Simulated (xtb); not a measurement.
xtb input (GFN1-xTB):

```bash
xtb mol.xyz --gfn 1 --sp --chrg 1 --uhf 1
```
mol.xyz:
```
4

Au     0.04597234     0.01909712     0.03720549
Cl    -0.31724161     1.56534713    -1.58194313
O      0.13658963    -2.37897596     2.01246298
C      0.11142928    -1.51462772     1.30901599
```

Output:

```
-----------------------------------------------------------
     |                   =====================                   |
     |                           x T B                           |
     |                   =====================                   |
     |                         S. Grimme                         |
     |          Mulliken Center for Theoretical Chemistry        |
     |                    University of Bonn                     |
      -----------------------------------------------------------

   xtb is free software: you can redistribute it and/or modify it under
   the terms of the GNU Lesser General Public License as published by
   the Free Software Foundation, either version 3 of the License, or
   (at your option) any later version.

   xtb is distributed in the hope that it will be useful,
   but WITHOUT ANY WARRANTY; without even the implied warranty of
   MERCHANTABILITY or FITNESS FOR A PARTICULAR PURPOSE.  See the
   GNU Lesser General Public License for more details.

   Cite this work as:
   * C. Bannwarth, E. Caldeweyher, S. Ehlert, A. Hansen, P. Pracht,
     J. Seibert, S. Spicher, S. Grimme, WIREs Comput. Mol. Sci., 2020, 11,
     e01493. DOI: 10.1002/wcms.1493

   for GFN2-xTB:
   * C. Bannwarth, S. Ehlert and S. Grimme., J. Chem. Theory Comput., 2019,
     15, 1652-1671. DOI: 10.1021/acs.jctc.8b01176
   for GFN1-xTB:
   * S. Grimme, C. Bannwarth, P. Shushkov, J. Chem. Theory Comput., 2017,
     13, 1989-2009. DOI: 10.1021/acs.jctc.7b00118
   for GFN0-xTB:
   * P. Pracht, E. Caldeweyher, S. Ehlert, S. Grimme, ChemRxiv, 2019, preprint.
     DOI: 10.26434/chemrxiv.8326202.v1
   for GFN-FF:
   * S. Spicher and S. Grimme, Angew. Chem. Int. Ed., 2020, 59, 15665-15673.
     DOI: 10.1002/anie.202004239

   for ALPB and GBSA implicit solvation:
   * S. Ehlert, M. Stahn, S. Spicher, S. Grimme, J. Chem. Theory Comput.,
     2021, 17, 4250-4261. DOI: 10.1021/acs.jctc.1c00471

   for ddCOSMO and CPCM-X implicit solvation:
   * M. Stahn, S. Ehlert, S. Grimme, J. Phys. Chem. A,
     2023, XX, XXXX-XXXX. DOI: 10.1021/acs.jpca.3c04382

   for DFT-D4:
   * E. Caldeweyher, C. Bannwarth and S. Grimme, J. Chem. Phys., 2017,
     147, 034112. DOI: 10.1063/1.4993215
   * E. Caldeweyher, S. Ehlert, A. Hansen, H. Neugebauer, S. Spicher,
     C. Bannwarth and S. Grimme, J. Chem. Phys., 2019, 150, 154122.
     DOI: 10.1063/1.5090222
   * E. Caldeweyher, J.-M. Mewes, S. Ehlert and S. Grimme, Phys. Chem. Chem. Phys.
     2020, 22, 8499-8512. DOI: 10.1039/D0CP00502A

   for sTDA-xTB:
   * S. Grimme and C. Bannwarth, J. Chem. Phys., 2016, 145, 054103.
     DOI: 10.1063/1.4959605

   in the mass-spec context:
   * V. Asgeirsson, C. Bauer and S. Grimme, Chem. Sci., 2017, 8, 4879.
[...]
        13        1.7812           -0.6618879             -18.0109
        14        1.2702           -0.6597347             -17.9523 (HOMO)
        15                         -0.5431590             -14.7801 (LUMO)
        16                         -0.5429325             -14.7739
        17                         -0.4429547             -12.0534
        18                         -0.4317377             -11.7482
        19                         -0.4051262             -11.0240
       ...                                ...                  ...
        26                          0.8403317              22.8666
      -------------------------------------------------------------
                  HL-Gap            0.1165757 Eh            3.1722 eV
             Fermi-level           -0.6310629 Eh          -17.1721 eV

 SCC (total)                   0 d,  0 h,  0 min,  0.005 sec
 SCC setup                      ...        0 min,  0.000 sec (  1.671%)
 Dispersion                     ...        0 min,  0.000 sec (  0.540%)
 classical contributions        ...        0 min,  0.000 sec (  0.457%)
 integral evaluation            ...        0 min,  0.001 sec ( 21.289%)
 iterations                     ...        0 min,  0.002 sec ( 39.051%)
 molecular gradient             ...        0 min,  0.002 sec ( 34.241%)
 printout                       ...        0 min,  0.000 sec (  2.548%)

         :::::::::::::::::::::::::::::::::::::::::::::::::::::
         ::                     SUMMARY                     ::
         :::::::::::::::::::::::::::::::::::::::::::::::::::::
         :: total energy             -14.430778827745 Eh    ::
         :: gradient norm              0.044229575290 Eh/a0 ::
         :: HOMO-LUMO gap              3.172185305165 eV    ::
         ::.................................................::
         :: SCC energy               -14.520034545463 Eh    ::
         :: -> electrostatic           0.188826866900 Eh    ::
         :: repulsion energy           0.090506347293 Eh    ::
         :: dispersion energy         -0.001250629576 Eh    ::
         :: halogen bond corr.         0.000000000000 Eh    ::
         :: add. restraining           0.000000000000 Eh    ::
         :: total charge               1.000000000000 e     ::
         :::::::::::::::::::::::::::::::::::::::::::::::::::::

           -------------------------------------------------
          |                Property Printout                |
           -------------------------------------------------

    * Orbital Energies and Occupations

         #    Occupation            Energy/Eh            Energy/eV
      -------------------------------------------------------------
         1        2.0000           -1.1320234             -30.8039
         2        2.0000           -1.0956595             -29.8144
         3        2.0000           -0.9193097             -25.0157
         4        2.0000           -0.8888486             -24.1868
         5        2.0000           -0.8888484             -24.1868
         6        2.0000           -0.7844659             -21.3464
         7        2.0000           -0.7058766             -19.2079
         8        2.0000           -0.6966516             -18.9569
         9        2.0000           -0.6941597             -18.8890
        10        2.0000           -0.6778397             -18.4450
        11        2.0000           -0.6778137             -18.4442
        12        1.9487           -0.6634499             -18.0534
Note: The following floating-point exceptions are signalling: IEEE_DENORMAL
normal termination of xtb
        13        1.7812           -0.6618879             -18.0109
        14        1.2702           -0.6597347             -17.9523 (HOMO)
        15                         -0.5431590             -14.7801 (LUMO)
        16                         -0.5429325             -14.7739
        17                         -0.4429547             -12.0534
        18                         -0.4317377             -11.7482
        19                         -0.4051262             -11.0240
        20                         -0.2695008              -7.3335
        21                         -0.2695008              -7.3335
        22                         -0.2563988              -6.9770
        23                         -0.2563846              -6.9766
        24                         -0.2256677              -6.1407
        25                          0.0353030               0.9606
        26                          0.8403317              22.8666
      -------------------------------------------------------------
                  HL-Gap            0.1165757 Eh            3.1722 eV
             Fermi-level           -0.6310629 Eh          -17.1721 eV

  Mulliken/CM5 charges         n(s)   n(p)   n(d)
     1Au    0.57019  0.67397   0.987  0.510  8.933
     2Cl    0.16041  0.11237   1.956  4.885 -0.002
     3O    -0.14361 -0.19431   1.708  4.436  0.000
     4C     0.41302  0.40797   1.304  2.283  0.000

Wiberg/Mayer (AO) data.
largest (>0.10) Wiberg bond orders for each atom

 ---------------------------------------------------------------------------
     #   Z sym  total        # sym  WBO       # sym  WBO       # sym  WBO
 ---------------------------------------------------------------------------
     1  79 Au   2.409 --     2 Cl   1.373     4 C    0.919     3 O    0.118
     2  17 Cl   1.439 --     1 Au   1.373
     3   8 O    2.519 --     4 C    2.401     1 Au   0.118
     4   6 C    3.386 --     3 O    2.401     1 Au   0.919
 ---------------------------------------------------------------------------

Topologies differ in total number of bonds
Writing topology from bond orders to xtbtopo.mol

 dipole moment from electron density (au)
     X       Y       Z
   0.1592  -0.0759   0.2398  total (Debye):    0.757

           -------------------------------------------------
          | TOTAL ENERGY              -14.430778827745 Eh   |
          | GRADIENT NORM               0.044229575290 Eh/α |
          | HOMO-LUMO GAP               3.172185305165 eV   |
           -------------------------------------------------

------------------------------------------------------------------------
------------------------------------------------------------------------
 total:
 SCF:
```
